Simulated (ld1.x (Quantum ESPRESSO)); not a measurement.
# Pseudopotential generation for Eu (Z = 63): TM, PBEsol, scalar-relativistic.

ld1.x (Quantum ESPRESSO) 7.5 input, shortened:

```
&input
   title='Eu', zed=63., rel=1, dft='PBESOL', iswitch=3,
   config='[Xe] 4f7 5d0 6s1.75 6p0.25'
 /
 &inputp
   pseudotype=2, tm=.true., lloc=0,
   nlcc=.true., new_core_ps=.true., rcore=0.60
 /
4
5P  2  1   6.00   0.00  1.70  1.70  0.0
5D  3  2   0.00   0.00  2.35  2.35  0.0
4F  4  3   7.00   0.00  1.05  1.05  0.0
5S  1  0   2.00   0.00  1.35  1.35  0.0
 &test
   configts(1)='4f7 5s2 5p6 5d0 6s1.75 6p0.25'
 /
```

Occupied shells without a wave of their own: 6p, 6s. They enter only through the test configuration that unscreens the potential, and ld1.x also counts them in the model core charge.

Task: Does this generation succeed?

Result: No. ld1.x (Quantum ESPRESSO) 7.5 stopped with "run_pseudo: Errors in PS-KS equation": the pseudo-atom solver did not find the valence states with the expected number of nodes, which is the usual sign of a ghost state. Before that it printed "Warning: n=3, l=1 expected 1 nodes, found 0".

Cost: the calculation behind this lasted 0.61 s of wall time on one thread (processor not recorded).
